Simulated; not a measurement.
Reactions of ClF$_{2}$H$_{3}$SSi$_{2}$ (`F[SiH](F)S[SiH2]Cl`).

Calculated with an electronic-structure code (gas phase, PBE0-D4/def2-TZVP geometries, no zero-point term in ΔE). CCSD(T)/CBS adds triple-zeta CCSD(T) − MP2 to the extrapolated MP2 energy (def2 sets, frozen cores). This one scheme is used for every species, atoms too. Open shells (•) are unrestricted, without spin–orbit coupling. Spin–orbit coupling would lower the free atoms: a little for Cl, F, S, Si. Bonds to Ge are less sure, by a few kJ/mol each and by 10 to 20 or more in all where they break to atoms, as the def2 sets lack core-valence functions. Scalar relativity is left out up to krypton. One conformer a species, not always the lowest.

**Question.** Order these by ΔE at CCSD(T)/CBS, lowest first. (An estimate is asked.)
A. `F[SiH](F)S[SiH2]Cl` → `F[SiH](F)S` + `[SiH]Cl`
B. `F[SiH](F)S[SiH2]Cl` + CH₃OH → `CO[SiH](F)S[SiH2]Cl` + H–F
C. `F[SiH](F)S[SiH2]Cl` + ethylene → `C=C[SiH](F)S[SiH2]Cl` + H–F
D. `F[SiH](F)S[SiH2]Cl` + `CN[CH2][GeH3]` → `CNC[SiH2]Cl` + `F[SiH](F)[S][GeH3]`
E. `F[SiH](F)S[SiH2]Cl` → Cl• + 2 F• + 3 H• + S• + 2 Si•
F. `F[SiH](F)S[SiH2]Cl` + `C=N` → `C=N[SiH](F)F` + `S[SiH2]Cl`

**Answer.** D (+0.6 kcal/mol), F (+2.8 kcal/mol), B (+7.0 kcal/mol), C (+31.5 kcal/mol), A (+62.4 kcal/mol), E (+773.1 kcal/mol).

Largest T1 diagnostic: 0.013, for `[SiH]Cl`.

Wall times of runs on species here (2 to 13 atoms): PBE0-D4/def2-TZVP relaxation (14 runs), 0.76 s to 2.8 min each on 2 to 4 threads, plus one NVIDIA H100 GPU for 2 of the runs; PBE0-D4/def2-TZVP vibrational analysis (9 runs), 1.2 s to 2.8 min each on 2 to 4 threads. They ran on various AMD EPYC, Arm Neoverse and Intel Xeon processors (where recorded). Some hosts and some GPUs were shared with other jobs. The program was a development build.
